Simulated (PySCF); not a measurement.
**Calibrating a computed gas-phase acidity (ΔG)**

Energies: ωB97X-D3(BJ)/ma-def2-TZVP (PySCF, density fitting, integration grid level 2) on PBE0-D3(BJ)/ma-def2-SVP structures. ωB97X-D3(BJ) is ωB97X-V with D3(BJ) in place of VV10. Zero-point and thermal terms (298.15 K, 1 bar) come from unscaled PBE0-D3(BJ)/ma-def2-SVP harmonic frequencies, with soft modes damped to free rotors in the entropy.

```
                                          molecule  computed / kJ/mol  measured / kJ/mol
1,1,1-trifluoroacetone, `CC(=O)C(F)(F)F` (C3H3F3O)               1446               1434
  3,3,3-trifluoroprop-1-yne, `C#CC(F)(F)F` (C3HF3)               1459               1454
    2,2,2-trifluoroethanol, `OCC(F)(F)F` (C2H3F3O)               1485               1482
                           `C[CH2][GeH3]` (C2H8Ge)               1516               1500
     trifluoroacetaldehyde, `O=CC(F)(F)F` (C2HF3O)               1519               1590
   methyltrifluorosilane, `C[Si](F)(F)F` (CH3F3Si)               1537                  ?
                 trimethylborane, `CB(C)C` (C3H9B)               1556               1502
 trimethylsilyl fluoride, `C[Si](C)(C)F` (C3H9FSi)               1594               1591
                 methylene fluoride, `FCF` (CH2F2)               1636               1590
```

Question: Fit a straight line to the complete rows and predict the measured value of methyltrifluorosilane, `C[Si](F)(F)F` (CH3F3Si).

Answer: measured = 282.1 + 0.8096·computed (8 points, rms 33 kJ/mol, correlation 0.832). At 1537 this gives 1526 kJ/mol; the measured value is 1515 kJ/mol, so the fit is off by 11.

Measured values: NIST Chemistry WebBook, evaluated or the median of agreeing entries.

trifluoroacetaldehyde, trimethylborane, methylene fluoride: the gap is larger than usual, and may come from another state, site, conformer or species, from the functional or basis, or from an outlying measurement.

(methyltrifluorosilane) Hardware: 1 thread of Arm Neoverse V2, shared with other jobs. Command: `OMP_NUM_THREADS=1 python redox_run.py task.json out`. Structures, frequencies and single points: 3.6 min.
